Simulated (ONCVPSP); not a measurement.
## Pseudopotential generation for Se: ONCV, PBE, scalar-relativistic.

ONCVPSP 4.0.1 was run on this input:

```
# ATOM AND REFERENCE CONFIGURATION
# atsym  z   nc   nv     iexc    psfile
  Se 34.00    5    3        4      upf
#
#   n    l    f
    1    0    2.00
    2    0    2.00
    2    1    6.00
    3    0    2.00
    3    1    6.00
    3    2   10.00
    4    0    2.00
    4    1    3.00
#
# PSEUDOPOTENTIAL AND OPTIMIZATION
# lmax
    2
#
#   l,   rc,      ep,       ncon, nbas, qcut
    0    1.10    0.00    4    7    5.60
    1    1.80    0.00    4    8    4.30
    2    1.10    0.00    5   10   12.20
#
# LOCAL POTENTIAL
# lloc, lpopt,  rc(5),   dvloc0
    2    5    1.10    0.00
#
# VANDERBILT-KLEINMAN-BYLANDER PROJECTORs
# l, nproj, debl
    0    2    4.00
    1    2    2.50
    2    0    1.10
#
# MODEL CORE CHARGE
# icmod, fcfact, rcfact
    3    6.00    1.45
#
# LOG DERIVATIVE ANALYSIS
# epsh1, epsh2, depsh
   -4.00    5.00    0.02
#
# OUTPUT GRID
# rlmax, drl
    6.00    0.01
#
# TEST CONFIGURATIONS
# ncnf
    4
# nvcnf
#   n    l    f
    3
    3    2   10.00
    4    0    2.00
    4    1    4.00
#
    3
    3    2   10.00
    4    0    2.00
    4    1    2.00
#
    3
    3    2   10.00
    4    0    2.00
    4    1    1.00
#
    3
    3    2   10.00
    4    0    2.00
    4    1    3.50
#
```

Command:

```bash
oncvpsp.x < Se.dat > Se.out
```

The program printed (shortened: citation, most of the input echo, consistency checks and plot data are left out):

```
ONCVPSP  (Optimized Norm-Conservinng Vanderbilt PSeudopotential)
scalar-relativistic version 4.0.1

#   n    l    f        energy (Ha)
    1    0    2.00    -4.5994627E+02
    2    0    2.00    -5.9451244E+01
    2    1    6.00    -5.2337514E+01
    3    0    2.00    -8.2324436E+00
    3    1    6.00    -6.0078334E+00
    3    2   10.00    -2.3376016E+00
    4    0    2.00    -9.8705246E-01
    4    1    3.00    -5.6618812E-01

Reference configufation results
  iterations    25
  all-electron total energy (Ha)   -2.42956493D+03

Begin loop to  construct optimized pseudo wave functions
and semi-local pseudopoentials for all angular momenta

   Wellstate for l =  0  n =  6
     eigenvalue =   3.0129
     asymptotic potential =   3.5129
     half-point radius =  2.6756

Calculating optimized projector #   1

 for l=   0

    Fraction of norm inside rc  0.123504
    Optimizing pswf for qcut=   5.60 a_B^-1,  ecut=  15.70 Ha

optimize: ERROR ps0norm > uunorm, code will stop
```

The run stopped because the continuity conditions at rc already need more norm inside rc than the all-electron wave has, so norm conservation cannot be met.

The run took about 0.18 s on one core of a shared server CPU.
